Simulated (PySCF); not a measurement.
Species: C₈H₁₆N₂.
SMILES with atom numbers: `[CH3:1][CH2:2][NH:3][N:4]=[C:5]1[CH2:6][CH2:7][CH2:8][CH2:9][CH2:10]1` (hydrogens: H11, H12, H13 on C1; H14, H15 on C2; H16 on N3; H17, H18 on C6; H19, H20 on C7; H21, H22 on C8; H23, H24 on C9; H25, H26 on C10)

Geometry (GFN2-xTB, Å), atoms numbered from 1 in this order:
```xyz
26
C8H16N2 angstrom
C      3.404    0.989   -0.281
C      3.184   -0.482   -0.636
N      1.822   -0.785   -1.012
N      0.977   -0.923    0.027
C     -0.282   -0.788   -0.045
C     -1.113   -0.355   -1.227
C     -1.997    0.833   -0.837
C     -2.853    0.491    0.377
C     -1.963    0.115    1.558
C     -1.076   -1.079    1.196
H      4.435    1.157    0.019
H      3.181    1.627   -1.135
H      2.750    1.269    0.542
H      3.414   -1.111    0.226
H      3.831   -0.768   -1.470
H      1.494   -0.260   -1.823
H     -0.487   -0.084   -2.082
H     -1.746   -1.191   -1.539
H     -2.632    1.113   -1.681
H     -1.361    1.690   -0.599
H     -3.482    1.344    0.639
H     -3.510   -0.348    0.135
H     -1.332    0.966    1.821
H     -2.576   -0.131    2.428
H     -0.391   -1.314    2.010
H     -1.711   -1.952    1.017
```

Computed at PBE0/pcSseg-1 (PySCF, non-relativistic), with Q(14N) = 0.02044 b: N3, 14N (I = 1): χzz = -6.327 MHz, η = 0.316; N4, 14N (I = 1): χzz = -5.732 MHz, η = 0.158.

Problem. Where would the pure quadrupole (NQR) lines of 14N at N3 fall for the rigid, isolated species?

Solution. From ν± = (3/4)|χ|(1 ± η/3) and ν0 = |χ|η/2: ν+ 5.245 MHz, ν− 4.246 MHz, ν0 0.999 MHz (nitrogen bonded to C, N and H).

Problem. Find the zero-field quadrupole resonance frequencies of 14N at N4.

Solution. From ν± = (3/4)|χ|(1 ± η/3) and ν0 = |χ|η/2: ν+ 4.526 MHz, ν− 4.073 MHz, ν0 0.453 MHz (C=N nitrogen).

In a crystal, neighbours and librations shift these lines. GFN2-xTB bond lengths can be off by several hundredths of an ångström, more for odd bonds, and the gradients follow them. With a basis this small, the couplings can be 20 % off.

One conformer stands for the species.

The PBE0/pcSseg-1 NMR shielding run behind this (26 atoms in its input) took 3.2 min on one thread (processor not recorded).
